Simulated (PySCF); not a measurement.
Gas-phase equilibrium of 1 mol NF3, 78 mol H2O at 800 K and 1.00 bar, among 26 species (NH, O2, F2, N2, O, NO, F, HO2, HOF, H2O, H, FO, H2O2, O3, HF, H2, N2H2, NH2OH, N, N2O, NH3, F2O, NO2, NF3, NH2, OH). Only gases are allowed; each row takes one source of thermochemistry for all species, and Cantera finds the minimum.

Computed with PySCF and rigid-rotor harmonic-oscillator thermochemistry at 1 bar. The comparison is the NASA 1993 polynomial table, which mixes measured and estimated data. † marks an energy on the PBE0/def2-TZVP geometry and frequencies; other levels use their own. CCSD(T) freezes the core. Open shells (unrestricted) among the columns below: O2 (multiplicity 3), O (multiplicity 3, electronic degeneracy 9); the rest are closed-shell singlets. Spin-orbit splitting is ignored; it lowers the true energy and changes the entropy of O. CCSD(T) isn't extrapolated to the basis-set limit. The harmonic model lacks anharmonicity and excited electronic states, which grow with temperature; levels with a mode under 35 cm⁻¹ are left out.

Molecules larger than those listed are left out. Also missing: (HF)n, which can matter at low temperature or high pressure. Table species left out: FO2, HNO, HNO2, HNO3, H2F2, H3F3, H4F4, NF, NF2, NO3, N2H4.

With table thermochemistry: H2O 0.95, HF 0.037, O2 0.0093, N2 0.0062, O <1e-12.

Problem. How far does the composition move with the other sources (BLYP/def2-TZVP†, CCSD(T)/def2-SVP†, HF/def2-TZVP†, M06-2X/def2-TZVP†, PBE/def2-SVP, PBE/def2-TZVP†)?

Solution. 
```tsv
thermochemistry	x H2O	x HF	x O2	x N2	x O
table	0.95	0.037	0.0093	0.0062	<1e-12
BLYP/def2-TZVP†	0.95	0.037	0.0093	0.0062	<1e-12
CCSD(T)/def2-SVP†	0.95	0.037	0.0093	0.0062	<1e-12
HF/def2-TZVP†	0.94	0.037	0.0066	0.0062	0.0048
M06-2X/def2-TZVP†	0.95	0.037	0.0093	0.0062	<1e-12
PBE/def2-SVP	0.95	0.037	0.0093	0.0062	<1e-12
PBE/def2-TZVP†	0.95	0.037	0.0093	0.0062	<1e-12
```
The most sensitive of these is O: it spans a factor of 10^9.7 over these rows; at this temperature one factor of ten is RT ln 10 = 15 kJ/mol.
